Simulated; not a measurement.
nido-2,3-C2B4H8 (SiH3 for H, site c on C) (C₂H₁₀B₄Si). Charge 0, multiplicity 1. Geometry PBE-D4/def2-SVP.

Cartesian coordinates in Å:
```
B -1.4218 0.6183 -1.1616
B 1.2048 0.2119 -0.4027
B 0.2246 1.2553 -1.4756
B -0.2891 1.0002 0.1734
C -1.1897 -0.4692 -0.1073
C 0.1723 -0.6833 0.3089
Si 0.6164 -1.6576 1.8663
H -2.0100 -0.8391 0.5318
H -2.4585 1.1453 -1.4831
H 2.3605 0.3995 -0.1082
H 0.5489 2.2544 -2.0665
H -0.4338 1.7858 1.0751
H 1.7737 -1.0124 2.5742
H 1.0071 -3.0524 1.4581
H -0.5723 -1.7384 2.7890
H -0.6345 0.5281 -2.2358
H 1.1015 0.2537 -1.7360
```

Another isomer (singlet) lies 0.04 eV lower at PBE0-D4/def2-TZVP; other spin states weren't run for this one.

Question: Estimate the orbital energies around the gap (eV) with PBE-D4/def2-SVP, PBE-D4/def2-TZVP, PBE0-D4/def2-SVP, PBE0-D4/def2-TZVP, CAM-B3LYP-D4/def2-TZVP.

Answer: 
```json
{"orbital": "HOMO−9", "PBE-D4/def2-SVP": "-10.88", "PBE-D4/def2-TZVP": "-10.97", "PBE0-D4/def2-SVP": "-12.55", "PBE0-D4/def2-TZVP": "-12.58", "CAM-B3LYP-D4/def2-TZVP": "-14.08"}
{"orbital": "HOMO−8", "PBE-D4/def2-SVP": "-9.12", "PBE-D4/def2-TZVP": "-9.19", "PBE0-D4/def2-SVP": "-10.60", "PBE0-D4/def2-TZVP": "-10.63", "CAM-B3LYP-D4/def2-TZVP": "-12.10"}
{"orbital": "HOMO−7", "PBE-D4/def2-SVP": "-9.04", "PBE-D4/def2-TZVP": "-9.10", "PBE0-D4/def2-SVP": "-10.48", "PBE0-D4/def2-TZVP": "-10.51", "CAM-B3LYP-D4/def2-TZVP": "-11.94"}
{"orbital": "HOMO−6", "PBE-D4/def2-SVP": "-8.90", "PBE-D4/def2-TZVP": "-8.94", "PBE0-D4/def2-SVP": "-10.26", "PBE0-D4/def2-TZVP": "-10.26", "CAM-B3LYP-D4/def2-TZVP": "-11.68"}
{"orbital": "HOMO−5", "PBE-D4/def2-SVP": "-8.61", "PBE-D4/def2-TZVP": "-8.69", "PBE0-D4/def2-SVP": "-10.06", "PBE0-D4/def2-TZVP": "-10.09", "CAM-B3LYP-D4/def2-TZVP": "-11.55"}
{"orbital": "HOMO−4", "PBE-D4/def2-SVP": "-8.46", "PBE-D4/def2-TZVP": "-8.53", "PBE0-D4/def2-SVP": "-9.85", "PBE0-D4/def2-TZVP": "-9.88", "CAM-B3LYP-D4/def2-TZVP": "-11.30"}
{"orbital": "HOMO−3", "PBE-D4/def2-SVP": "-8.22", "PBE-D4/def2-TZVP": "-8.25", "PBE0-D4/def2-SVP": "-9.57", "PBE0-D4/def2-TZVP": "-9.56", "CAM-B3LYP-D4/def2-TZVP": "-10.94"}
{"orbital": "HOMO−2", "PBE-D4/def2-SVP": "-8.08", "PBE-D4/def2-TZVP": "-8.12", "PBE0-D4/def2-SVP": "-9.38", "PBE0-D4/def2-TZVP": "-9.37", "CAM-B3LYP-D4/def2-TZVP": "-10.74"}
{"orbital": "HOMO−1", "PBE-D4/def2-SVP": "-7.86", "PBE-D4/def2-TZVP": "-7.91", "PBE0-D4/def2-SVP": "-9.13", "PBE0-D4/def2-TZVP": "-9.13", "CAM-B3LYP-D4/def2-TZVP": "-10.44"}
{"orbital": "HOMO", "PBE-D4/def2-SVP": "-6.52", "PBE-D4/def2-TZVP": "-6.56", "PBE0-D4/def2-SVP": "-7.58", "PBE0-D4/def2-TZVP": "-7.57", "CAM-B3LYP-D4/def2-TZVP": "-8.78"}
{"orbital": "LUMO", "PBE-D4/def2-SVP": "-1.74", "PBE-D4/def2-TZVP": "-1.83", "PBE0-D4/def2-SVP": "-0.84", "PBE0-D4/def2-TZVP": "-0.91", "CAM-B3LYP-D4/def2-TZVP": "0.24"}
{"orbital": "LUMO+1", "PBE-D4/def2-SVP": "-1.00", "PBE-D4/def2-TZVP": "-1.11", "PBE0-D4/def2-SVP": "-0.07", "PBE0-D4/def2-TZVP": "-0.17", "CAM-B3LYP-D4/def2-TZVP": "0.94"}
{"orbital": "LUMO+2", "PBE-D4/def2-SVP": "0.00", "PBE-D4/def2-TZVP": "-0.39", "PBE0-D4/def2-SVP": "0.86", "PBE0-D4/def2-TZVP": "0.42", "CAM-B3LYP-D4/def2-TZVP": "1.36"}
{"orbital": "LUMO+3", "PBE-D4/def2-SVP": "0.65", "PBE-D4/def2-TZVP": "0.24", "PBE0-D4/def2-SVP": "1.55", "PBE0-D4/def2-TZVP": "0.97", "CAM-B3LYP-D4/def2-TZVP": "1.71"}
{"orbital": "LUMO+4", "PBE-D4/def2-SVP": "0.93", "PBE-D4/def2-TZVP": "0.33", "PBE0-D4/def2-SVP": "1.83", "PBE0-D4/def2-TZVP": "1.19", "CAM-B3LYP-D4/def2-TZVP": "2.10"}
{"orbital": "LUMO+5", "PBE-D4/def2-SVP": "1.15", "PBE-D4/def2-TZVP": "0.58", "PBE0-D4/def2-SVP": "2.09", "PBE0-D4/def2-TZVP": "1.36", "CAM-B3LYP-D4/def2-TZVP": "2.17"}
```

Wall-clock times with 17 atoms in the input: PBE-D4/def2-SVP single point, 1.9 s; PBE0-D4/def2-SVP single point, 2.6 s; PBE-D4/def2-TZVP single point, 5 s; CAM-B3LYP-D4/def2-TZVP single point, 6.5 s; PBE0-D4/def2-TZVP single point, 7 s. They ran on 4 threads of Arm Neoverse V1. Launch command: `dft run in.yaml --threads 4 --pin off --events-out ev --progress --plain --max-ram 4787MiB`. The times give a sense of scale, and aren't a controlled comparison. The hosts were shared, and the program was a development build.
